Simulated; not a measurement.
A set of 12 reactions (group exchange), with CCSD(T)/CBS values in kJ/mol:

```
                                                             reaction     ΔE
                    `CCB(F)F` + `Oc1ccccc1` → `FB(F)c1ccccc1` + `CCO`    3.7
                 `N=C=C[O][AlH2]` + `C=N` → `N=[CH][AlH2]` + `N=C=CO`  156.5
    `[ZnH][S][GaH2]` + `B[SiH2]C` → `C[SiH2][BH][ZnH]` + `[SH][GaH2]`  123.8
       `C=C[SiH2][SiH](O)O` + `OBCl` → `C=C[SiH2]B(O)Cl` + `O[SiH2]O`   13.3
                  `BC(Cl)I` + `O[SiH]1BO1` → `B[SiH]1BO1` + `OC(Cl)I`  211.8
                    `C#CC=[Se]` + `[InH3]` → `C#[C][InH2]` + `C=[Se]`  -39.3
                            `N=C[SiH2]F` + `BO` → `N=CBO` + `F[SiH3]`  -29.4
`CC(C)(C)C(=O)CC=O` + `CC(C)C=O` → `CC(C)C(=O)CC(=O)C(C)(C)C` + `C=O`    2.8
              `C=CS[SiH2]N` + `BC(F)Cl` → `BC(F)(Cl)[SiH2]N` + `C=CS`   69.8
     `C[S][SnH2][Cl]` + `OC(F)(F)F` → `C[S][SnH]([F])[Cl]` + `OC(F)F`  -98.6
      `CC(C)(C)C(=O)CC=O` + `FC(F)F` → `O=CCC(=O)C(F)(F)F` + `CC(C)C`   38.3
                 `B[SiH]1BO1` + `B1C=NC1` → `BB1C=NC1` + `B1O[SiH2]1`    3.3
```

Calculated with an electronic-structure code (gas phase, PBE0-D4/def2-TZVP geometries, no zero-point term in ΔE). CBS: MP2 limit from def2 TZ/QZ plus the TZ coupled-cluster correction, frozen cores. This one scheme is used for every species. Functionals use def2-TZVPP. B3LYP here is the variant with VWN-RPA as its local correlation; programs differ in this. def2 core potentials past Kr. For Ga, I, In, Se, Sn outer-core shells are correlated without core-valence functions, which leaves a few kJ/mol of doubt a bond. Scalar relativity is left out up to krypton. One conformer a species, not always the lowest. Close contacts that the SMILES don't draw, and that count in the energies: I···B 2.47 Å in `BC(Cl)I`; Cl···B 2.15 Å in `BC(F)Cl`; Cl···B 2.10 Å in `BC(F)(Cl)[SiH2]N`; N···B 1.89 Å in `B1C=NC1`.

(1) Give the mean, mean absolute and largest difference (level minus CCSD(T)/CBS, kJ/mol) for: PBE-D4, r2SCAN-D4, PBE0-D4, B3LYP-D4, ωB97X-V, B2PLYP, PBE, r2SCAN, PBE0, B3LYP, MP2/def2-TZVPP, SCS-MP2/def2-TZVPP, CCSD(T)/def2-TZVPP, HF/CBS(def2). (Best estimate.)

The largest T1 diagnostic in the set is 0.021, for `B[SiH]1BO1` (customary mark 0.02).

CCSD(T)/CBS is a level of theory with its own doubt, and the functionals carry their triple-zeta basis error, so these figures describe this set and don't rank the functionals.

Results:

(1) The program gave:
| level | mean | mean absolute | largest |
| --- | --- | --- | --- |
| PBE-D4 | 0.9 | 11.2 | 34.4 |
| r2SCAN-D4 | 3.2 | 8.0 | 28.1 |
| PBE0-D4 | 2.4 | 8.4 | 25.4 |
| B3LYP-D4 | 0.6 | 6.4 | 25.0 |
| ωB97X-V | -0.4 | 5.1 | -13.5 |
| B2PLYP | 1.0 | 4.1 | 12.6 |
| PBE | 0.8 | 12.5 | 32.7 |
| r2SCAN | 3.2 | 8.4 | 27.6 |
| PBE0 | 2.3 | 9.8 | 23.9 |
| B3LYP | 0.3 | 7.8 | 22.2 |
| MP2/def2-TZVPP | 2.9 | 4.3 | 16.5 |
| SCS-MP2/def2-TZVPP | 0.9 | 2.7 | 8.6 |
| CCSD(T)/def2-TZVPP | 0.0 | 2.3 | 12.7 |
| HF/CBS(def2) | 1.7 | 9.0 | 15.6 |

Wall times of runs on species here (4 to 30 atoms): PBE-D4/def2-TZVPP single point (46 runs), 0.4 to 12 s each on 2 to 11 threads, plus one NVIDIA H100 GPU for 7 of the runs; PBE0-D4/def2-TZVPP single point (46 runs), 0.35 to 11 s each on 2 to 11 threads, plus one NVIDIA H100 GPU for 7 of the runs; r2SCAN-D4/def2-TZVPP single point (46 runs), 0.75 to 11 s each on 2 to 11 threads, plus one NVIDIA H100 GPU for 7 of the runs; wB97X-V/def2-TZVPP single point (46 runs), 0.95 to 14 s each on 2 to 11 threads, plus one NVIDIA H100 GPU for 7 of the runs; CCSD(T)/def2-TZVPP single point (44 runs), 1 s to 6.2 min each on 2 to 11 threads, plus one NVIDIA H100 GPU for 8 of the runs; PBE0-D4/def2-TZVP vibrational analysis (39 runs), 4 s to 5.9 min each on 2 to 4 threads, plus one NVIDIA H100 GPU for 3 of the runs. They ran on various AMD EPYC, Arm Neoverse and Intel Xeon processors (where recorded). Some hosts and some GPUs were shared with other jobs. The program was a development build.
